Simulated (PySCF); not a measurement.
# Computed structure and properties of [Ra(OCH3)]+

System: [Ra(OCH3)]+ (singlet); start: template (C3v). Method: PySCF 2.14.0, RKS PBE, Ra CRENBL with ECP78, O def2-SVP, C def2-SVP, H def2-SVP; non-relativistic Hamiltonian with scalar-relativistic core potentials where named; density fitting; no spin-orbit coupling.

Input of the relaxation:

```python
mol = gto.M(atom='''
Ra    -0.00000    -0.00000    -0.37355
O      0.00002     0.00001     2.00365
C      0.00004     0.00002     3.41365
H     -1.02763     0.00003     3.77696
H      0.51388    -0.88997     3.77695
H      0.51389     0.89002     3.77694''',
    basis={'Ra': 'CRENBL', 'O': 'def2-SVP', 'C': 'def2-SVP', 'H': 'def2-SVP'},
    ecp={'Ra': 'CRENBL'},
    charge=1, spin=0)
mf = dft.RKS(mol, xc='PBE')
mf.grids.atom_grid = (50, 194)
mf = mf.density_fit()  # fitting sets: Ra AutoAux, O def2-universal-JKFIT, C def2-universal-JKFIT, H def2-universal-JKFIT
mf.conv_tol = 1e-08; mf.max_cycle = 55
mf.kernel(dm0)  # dm0: converged density of the start geometry
# quasi-Newton relaxation in Cartesian coordinates to a largest gradient under 0.00045 Eh/bohr, steps kept in the point group
```

Run from Python with OMP_NUM_THREADS=2; the lines above give its settings. Where DIIS fails, smearing, a level shift and second-order steps follow.
It took 7.3 s on 2 threads of AMD EPYC 9B45 (Zen 5), with other jobs on the host, from the converged density of the start.

Course of the relaxation:

```tsv
step	energy above end (eV)	largest force component within the symmetry (eV/Å)
0	0.1528	1.820
1	0.0322	0.909
2	0.0031	0.153
3	0.0003	0.102
4	0.0000	0.016
5	0.0000	0.002
```

Relaxed geometry (C3v):

```xyz
6

Ra    0.0000    0.0000   -0.2931
O     0.0000    0.0000    1.9624
C     0.0000    0.0000    3.3688
H    -1.0360    0.0000    3.7788
H     0.5181   -0.8972    3.7788
H     0.5181    0.8972    3.7788
```

| contact | Å |
| --- | --- |
| Ra1–O2 (OCH3) | 2.255 |

On the finer grid (75, 302):

```
HOMO                                                          : -9.05 eV
LUMO                                                          : -6.45 eV
Dipole about the centre of mass                               : 4.49 D
Set of Mulliken populations of Ra1 outside the core potential : s 2.05, p 6.02, d 0.54
D3(BJ) dispersion energy (not in the energies)                : -0.099 eV
```

```csv
atom,Mulliken (e),Löwdin (e),spin (e)
Ra1,1.40,1.28,0.00
O2,-0.63,-0.41,0.00
C3,0.11,0.05,0.00
H4,0.04,0.03,0.00
H5,0.04,0.03,0.00
H6,0.04,0.03,0.00
```

A rough frequency check found all modes real, so this is a minimum.

Taking off one OCH3 (charge -1, singlet; the rest: singlet) in vacuum, both parts rigid, costs 13.64 eV; the small basis without counterpoise inflates it. Most of it is the attraction of opposite charges; other ways to part are cheaper, and one spin state was tried for the rest.

Rigid scan of OCH3 along the line from its metal:

| distance to O2 (Å) | energy (eV) |
| --- | --- |
| 1.96 | 1.119 |
| 2.06 | 0.432 |
| 2.16 | 0.094 |
| 2.26 | 0.000 |
| 2.36 | 0.075 |
| 2.46 | 0.261 |
| 2.66 | 0.824 |
| 2.96 | 1.808 |
| 3.36 | 2.890 |
| 3.86 | 3.666 |

One start shape was tried, so this needn't be the lowest isomer.
